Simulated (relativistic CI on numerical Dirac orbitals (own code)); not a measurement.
Radial parameters of Fl XLII

Method of calculation: Dirac-Coulomb-Breit CI, separate exchange-only KLI orbitals for each configuration, model QED, unscaled Slater integrals (own radial code, finite nucleus).

Slater integrals F^k, G^k are unscaled and averaged over j, outside the closed core [Kr] 4d10 4f14; ζ comes from projecting the Hamiltonian with its Breit term on Σ l·s of the shell.

- 5s²5p⁶5d⁵: F^2(5d,5d) = 203460, F^4(5d,5d) = 141130, ζ(5d) = 142390 cm⁻¹; <r>(5d) = 0.5065, <r^2>(5d) = 0.2889 (bohr units).
- 5s²5p⁶5d⁴5f: F^2(5d,5d) = 203460, F^4(5d,5d) = 141130, ζ(5d) = 142600, F^2(5d,5f) = 196620, F^4(5d,5f) = 135030, G^1(5d,5f) = 240850, G^3(5d,5f) = 156350, G^5(5d,5f) = 115120, ζ(5f) = 27108 cm⁻¹; <r>(5d) = 0.5064, <r^2>(5d) = 0.2889, <r>(5f) = 0.5266, <r^2>(5f) = 0.3147 (bohr units).
- 5s²5p⁵5d⁶: ζ(5p) = 1.5104e+06, F^2(5d,5d) = 203540, F^4(5d,5d) = 141180, F^2(5p,5d) = 208830, G^1(5p,5d) = 253570, G^3(5p,5d) = 162700, ζ(5d) = 142910 cm⁻¹; <r>(5p) = 0.4658, <r^2>(5p) = 0.2441, <r>(5d) = 0.5062, <r^2>(5d) = 0.2887 (bohr units).

**Question.** Give the Racah parameters of the d shell in 5s²5p⁶5d⁵.

**Answer.** B = F²/49 − 5F⁴/441 = 2552 cm⁻¹ and C = 35F⁴/441 = 11201 cm⁻¹.

Averages of the first 10 configurations, taken without configuration mixing, which lowers the lowest level and can move excited configurations by several eV; other configurations of the list can lie among them:

```csv
Configuration,Parity,States,Average energy above the lowest level (eV)
5s²5p⁶5d⁵,even,252,90.2
5s²5p⁶5d⁴5f,odd,2940,335.0
5s²5p⁵5d⁶,odd,1260,393.2
5s²5p⁶5d³5f6s,odd,3360,643.4
5s²5p⁶5d⁴6p,odd,1260,536.9
5s²5p⁶5d³6s6p,odd,1440,845.6
5s²5p⁶5d³6s²,even,120,708.7
5s²5p⁶5d²5f6s²,odd,630,956.1
5s²5p⁶5d²6s²6p,odd,270,1158.6
5p⁶5d⁷,even,120,1325.1
```

Cost: the calculation behind this took 2.2 s (wall time) on one thread of Arm Neoverse N1. The host was shared with other jobs, which can slow a run.
